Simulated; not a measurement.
A nudged elastic band was laid between two geometries of H3ISi2 (6 atoms, charge 0, multiplicity 1).

The calculation used RKS revPBE-D4/def2-SVP.

| Quantity | Value |
| --- | --- |
| movable images | 9 |
| climbing image | yes |
| spring | 5.0 eV/Å² |
| optimiser | quadratic models (default) |
| start path | through a guess of the saddle point |
| force threshold | 0.05 eV/Å |
| iteration limit | 60 |
| end points | relaxed |

Image 0:

```xyz
6
Properties=species:S:1:pos:R:3
Si -0.638 0.365 -1.011
Si 0.474 -0.039 0.866
I 1.969 -1.992 0.973
H -1.265 -0.867 -1.614
H -1.686 1.434 -0.808
H 1.145 1.099 1.594
```

Image 10:

```xyz
6
Properties=species:S:1:pos:R:3
Si -0.384 0.502 -0.330
Si -0.321 -0.955 1.623
I 1.871 -1.998 0.977
H -0.360 -0.322 -1.594
H -1.627 1.360 -0.347
H 0.820 1.414 -0.328
```

Task: What changes between the two ends?

Result: Bonds broken: Si2–H6. Bonds formed: Si1–H6.

Task: What energy profile does the band end with?

Result: The run converged. The highest image is number 4 of 0 to 10, 0.51 eV above the first end and 0.63 eV above the last; the last end lies 0.11 eV below the first. A vibrational analysis at the climbing image gives one clearly imaginary mode, 587i cm⁻¹: a first-order saddle point. The orbitals stay closed-shell, which can raise the energy where a bond breaks towards radicals; this wasn't checked here.

```tsv
image	path coordinate (Å)	energy (eV)	Si2–H6 (Å)	Si1–H6 (Å)
0	0.00	0.00	1.51	3.24
1	0.35	0.06	1.51	3.02
2	0.69	0.23	1.52	2.78
3	1.04	0.42	1.54	2.52
4	1.39	0.51	1.58	2.25
5	1.78	0.36	1.69	1.93
6	2.18	0.13	1.87	1.67
7	2.57	0.07	2.27	1.57
8	2.96	-0.03	2.73	1.52
9	3.36	-0.11	3.14	1.51
10	3.75	-0.11	3.27	1.51
```

Task: What is the geometry of the highest image?

Result: 
```xyz
6
Properties=species:S:1:pos:R:3:forces:R:3
Si -0.712 0.176 -0.540 0.00 -0.01 0.00
Si 0.300 -0.129 1.470 0.00 0.01 -0.01
I 1.933 -1.987 0.869 0.00 0.00 0.00
H -0.894 -0.630 -1.813 0.00 0.01 0.00
H -1.526 1.442 -0.698 0.00 0.00 0.00
H 0.899 1.128 0.713 0.00 -0.01 0.00
```

Task: What are the harmonic wavenumbers there?

Result: 587i, 83, 287, 307, 419, 468, 606, 700, 918, 1781, 2091, 2131 cm⁻¹.

Time of the run: 2.1 min on 1 thread of Intel(R) Xeon(R) Platinum 8488C (Sapphire Rapids), with other jobs on the host, peak memory 0.26 GiB.
